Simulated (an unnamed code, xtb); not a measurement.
One start, two levels: C5H10S, drawn as C[C]SCCC.

```xyz
16

C      0.4563     1.3132    -1.3106
C      0.3655     1.9264    -2.6953
C      0.3152    -1.8153     1.9953
C     -0.1514    -1.1770     0.6905
C     -0.6038     0.2679     0.9132
S     -1.2099     1.0012    -0.6442
H     -0.1618     1.2334    -3.3840
H     -0.1785     2.8931    -2.6483
H      1.3899     2.1073    -3.0804
H      0.6371    -2.8607     1.8035
H     -0.5125    -1.8290     2.7361
H      1.1747    -1.2503     2.4153
H      0.6853    -1.2022    -0.0403
H     -0.9958    -1.7713     0.2789
H     -1.4391     0.2840     1.6454
H      0.2288     0.8791     1.3248
```
Charge 0, spin multiplicity 1.

With GFN2-xTB as run in xtb the first stationary point (minimum) lies 9.60 kcal/mol below the start; the intended bonds are there; point group C1.

### Question
What does PBE0-D3(BJ)/def2-TZVP, restricted (unnamed code) give from the same start?

### Answer
The same connectivity: the first stationary point (minimum) lies 12.4 kcal/mol below the start; the intended bonds are there; point group C1.
Bond lengths (Å): C1–C2 1.488, C1–S6 1.638, C2–H7 1.096, C2–H8 1.099, C2–H9 1.096, C3–C4 1.519, C3–H10 1.092, C3–H11 1.093, C3–H12 1.093, C4–C5 1.517, C4–H13 1.094, C4–H14 1.095, C5–S6 1.809, C5–H15 1.094 (the first ones only); angles (°): C2–C1–S6 113.0, C1–C2–H7 107.2, C1–C2–H8 118.5, C1–C2–H9 107.7, H7–C2–H8 109.0, H7–C2–H9 104.2, H8–C2–H9 109.2, C4–C3–H10 111.0, C4–C3–H11 111.4, C4–C3–H12 111.1, H10–C3–H11 107.7, H10–C3–H12 107.7, H11–C3–H12 107.7, C3–C4–C5 112.0 (the first ones only). PBE0-D3(BJ): Another start of this set ends 52.0 kcal/mol lower at this level (C[C@@H]1SC1(C)C; C1). Bonds are judged by distance (1.2 times the sum of covalent radii, 1.32 for bridging hydrogen, 1.5 where pieces are held stiffly; atoms across a flat four-ring of two O, N, S or halogen bridges, and doubly bridged s-block atoms, are not joined).
